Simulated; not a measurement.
Gas-phase electronic energies from the program, PBE0-D4/def2-TZVP geometries. CCSD(T)/CBS is the MP2 limit (def2-TZVPP, def2-QZVPP) plus CCSD(T) − MP2 in def2-TZVPP, frozen cores. For Ge outer-core shells are correlated without core-valence functions, which leaves a few kJ/mol of doubt a bond. Scalar relativity is left out up to krypton.

`[SiH3][C](=S)[GeH3]` + `C[SiH2]F` → `C[SiH](F)[GeH3]` + `[SiH3]C=S`  (formal exchange of groups at a Ge–C bond)

`[SiH3][C](=S)[GeH3]`:

Cartesian coordinates in Å:
```
Si -1.573 0.369 -0.554
C 0.190 -0.309 -0.600
S 0.683 -1.014 -1.972
Ge 1.451 -0.190 0.917
H -2.510 -0.723 -0.915
H -1.907 0.889 0.799
H -1.672 1.474 -1.541
H 1.920 -1.612 1.251
H 0.773 0.447 2.142
H 2.644 0.668 0.473
```

`C[SiH2]F`:

```xyz
8

C     0.434    0.878   -0.102
Si   -0.407   -0.759    0.120
F     0.243   -1.831   -0.881
H     0.319    1.242   -1.126
H    -0.004    1.619    0.573
H     1.501    0.805    0.120
H    -0.231   -1.279    1.499
H    -1.854   -0.676   -0.203
```

`C[SiH](F)[GeH3]`:

```xyz
11

C    -0.079    1.406   -1.039
Si   -0.838    0.150    0.103
F    -1.440    0.913    1.385
Ge    0.749   -1.454    0.868
H     0.300    0.912   -1.938
H    -0.822    2.147   -1.345
H     0.753    1.926   -0.560
H    -1.978   -0.535   -0.565
H     1.314   -2.238   -0.331
H     1.928   -0.767    1.580
H     0.113   -2.460    1.840
```

`[SiH3]C=S`:

Cartesian coordinates in Å:
```
Si -0.347 0.052 0.720
C 0.497 0.023 -0.960
S 0.513 -1.259 -1.935
H -0.974 -1.262 0.983
H -1.366 1.137 0.721
H 0.670 0.373 1.758
H 1.007 0.935 -1.288
```

```csv
level,ΔE (kcal/mol)
SCS-MP2/def2-TZVPP,-2.4
CCSD/def2-TZVPP,-4.6
HF/def2-QZVPP,-5.1
HF/CBS(def2),-5.1
```

(1) What does CCSD(T)/CBS give? (Estimate.)

Largest T1 diagnostic among the species: 0.015.

## Answers

(1) The calculation gave: -4.4 kcal/mol. The listed levels differ from it by 2.0, -0.2, -0.7, -0.7 kcal/mol.

The D4 term adds +0.9 kcal/mol with B3LYP and +0.5 kcal/mol with PBE0; it sums over pairs of atoms, weighted by their polarisabilities, and B3LYP, whose exchange is more repulsive, gets the larger term. In def2-TZVPP, CCSD(T) changes the Hartree–Fock value by +1.0 kcal/mol (the triples alone add +0.6 kcal/mol) and MP2 changes it by +2.9 kcal/mol.

B3LYP here is the variant with VWN-RPA as its local correlation; programs differ in this.

CCSD(T)/CBS has its own doubt, a few kJ/mol and more with outer-core shells, so smaller differences from it don't rank the levels.

Wall times of runs on species here (7 to 11 atoms): PBE0-D4/def2-TZVPP single point (4 runs), 2.1 to 4 s each on 2 to 4 threads; MP2/def2-QZVPP single point (4 runs), 11 to 29 s each on 2 to 4 threads; PBE0-D4/def2-TZVP relaxation (4 runs), 10 to 46 s each on 2 to 4 threads; PBE0-D4/def2-TZVP vibrational analysis (3 runs), 59 s to 3 min each on 2 to 4 threads; CCSD(T)/def2-TZVPP single point (4 runs), 1.9 s to 2.8 min each on 2 to 4 threads, plus one NVIDIA H100 GPU for one of the runs. They ran on various AMD EPYC, Arm Neoverse and Intel Xeon processors (where recorded). Some hosts and some GPUs were shared, so the times are rough. The program was a development build.
